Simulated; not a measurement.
The aim was a calculation of Cl$_{2}$Lu (SMILES [Cl][Lu+][Cl]), charge +1, singlet, geometry from GFN2-xTB (such geometries of metal compounds can be far from the true shape) (the multiplicity is a formal guess) (core potentials on Lu) with PBE0/def2-SVP.

The input:
Input:
```yaml
crystal:
  periodic: [false, false, false]
  atoms:
    - {symbol: Lu, position_ang: [0.30439718, -0.02656593, 0.36904131]}
    - {symbol: Cl, position_ang: [0.71786630, 0.39573308, -1.86257754]}
    - {symbol: Cl, position_ang: [-1.98917216, -0.28478124, 0.32128737]}
basis:
  gaussian:
    orbitals: def2-SVP
hamiltonian:
  xc: peb0
total_charge: 1
```

The log (banner, timings and long lists left out):

```
Error: YAML parse error: error: line 11 column 7: hamiltonian.xc: unknown variant `peb0`, expected one of `lda`, `lda-pw`, `pw92`, `pbe`, `pbesol`, `rpbe`, `revpbe`, `blyp`, `pbe0`, `revpbe0`, `b3lyp`, `b3lyp5`, `hse06`, `wpbeh`, `hiss`, `lc_wpbe`, `cam_b3lyp`, `hf`, `r2scan`, `r2scanh`, `r2scan0`, `r2scan50`
  --> <input>:11:7
   |
 9 |     orbitals: def2-SVP
10 | hamiltonian:
11 |   xc: peb0
   |       ^ hamiltonian.xc: unknown variant `peb0`, expected one of `lda`, `lda-pw`, `pw92`, `pbe`, `pbesol`, `rpbe`, `revpbe`, `blyp`, `pbe0`, `revpbe0`, `b3lyp`, `b3lyp5`, `hse06`, `wpbeh`, `hiss`, `lc_wpbe`, `cam_b3lyp`, `hf`, `r2scan`, `r2scanh`, `r2scan0`, `r2scan50`
12 | total_charge: 1
   |
```

### Question
Why isn't this the intended calculation, and what should change?

### Answer
The functional is misspelt as peb0. The program stops before any SCF cycle: `Error: YAML parse error: error: line 11 column 7: hamiltonian.xc: unknown variant 'peb0', expected one of 'lda', 'lda-pw', 'pw92', 'pbe', 'pbesol', 'rpbe', 'revpbe', 'blyp', 'pbe0', 'revpbe0', 'b3lyp', 'b3lyp5', 'hse06', 'wpbeh', 'hiss', 'lc_wpbe', 'cam_b3lyp'`. Mend: type pbe0.
Input:
```diff
 hamiltonian:
-  xc: peb0
+  xc: pbe0
 total_charge: 1
```
The mended run converges to -2155.80329 Eh.
